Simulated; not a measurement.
Ac19+, configuration [Xe] 4f14 5d2. All-electron calculation, scalar-relativistic Kohn-Sham, PBEsol, spin-polarised, spherical densities, finite nucleus; open shells are filled with parallel spins first (spin-orbit coupling, left out, can overturn this in heavy ions); Fermi nuclear charge, rms radius 5.6697 fm. Program: a radial shooting solver on a logarithmic mesh with Libxc functionals.

Radial electron density D(r) = 4 pi r^2 rho(r):

| r (bohr) | D(r) (e/bohr) | spin D(r) |
|---|---|---|
| 0.002272 | 51.47 | -0.000392 |
| 0.003006 | 69.00 | -0.000513 |
| 0.003977 | 88.63 | -0.000638 |
| 0.005263 | 107.7 | -0.000748 |
| 0.006963 | 122.0 | -0.000816 |
| 0.009213 | 127.3 | -0.000819 |
| 0.01219 | 122.2 | -0.000651 |
| 0.01613 | 113.6 | 0.000360 |
| 0.02134 | 115.3 | 0.00525 |
| 0.02801 | 136.3 | 0.0231 |
| 0.03706 | 165.4 | 0.0785 |
| 0.04904 | 170.2 | 0.207 |
| 0.06489 | 145.5 | 0.413 |
| 0.08585 | 137.9 | 0.562 |
| 0.1136 | 162.0 | 0.395 |
| 0.1503 | 149.1 | 0.0178 |
| 0.1989 | 103.4 | 0.244 |
| 0.2631 | 107.2 | 1.04 |
| 0.3454 | 109.9 | 0.710 |
| 0.457 | 64.89 | -0.0130 |
| 0.6046 | 33.76 | 1.75 |
| 0.8 | 20.54 | 3.47 |
| 1.059 | 6.758 | 1.97 |
| 1.401 | 0.7929 | 0.354 |
| 1.853 | 0.02637 | 0.0169 |
| 2.452 | 0.0001786 | 0.000147 |

D(r) has 4 maxima, at r = 0.00914, 0.0442, 0.124, 0.309 bohr, and minima at 0.0182, 0.0786, 0.221 bohr, inside which lie 1.85, 10.88, 30.11 electrons.

Cost: the calculation behind this took 0.25 s of wall time on one thread (processor not recorded).
